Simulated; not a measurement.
The gradient vanishes at this geometry of Al2Cl4.

```xyz
6

Al    -0.2767    -0.3600    -1.1674
Al    -0.2767    -0.3600     1.1674
Cl    -0.2428    -0.3167    -3.2412
Cl    -0.2428    -0.3167     3.2412
Cl     1.7950    -0.3028     0.0000
Cl    -0.7561     1.6563     0.0000
```
Charge 0, spin multiplicity 1.

Task: Is this stationary point a minimum or a saddle point for PBE0-D3(BJ)/def2-TZVP, restricted? Give the evidence from the Hessian.

Result: Saddle of order 2, 108i, 50i cm⁻¹. Modes (cm⁻¹): 108i, 50i, 72, 81, 125, 150, 188, 259, 354, 369, 551, 695. The lowest imaginary mode moves mainly Al1, Al2. Stepping along it and relaxing lowers the energy by 10.5 kcal/mol: the atoms rearrange to a network that is three-dimensional, 5 bonds (1 Al with 2 neighbours, 1 Al with 4 neighbours, 4 Cl with 1 neighbour), and the point group is then C3v (very flat minimum (lowest mode 16 cm⁻¹; its symmetry is not resolved)). The finite-difference Hessian keeps the D3 coordination weights fixed. Another start of this set ends 9.50 kcal/mol lower than the final point ([Cl][Al]([Cl])[Al]([Cl])[Cl]; D2d).
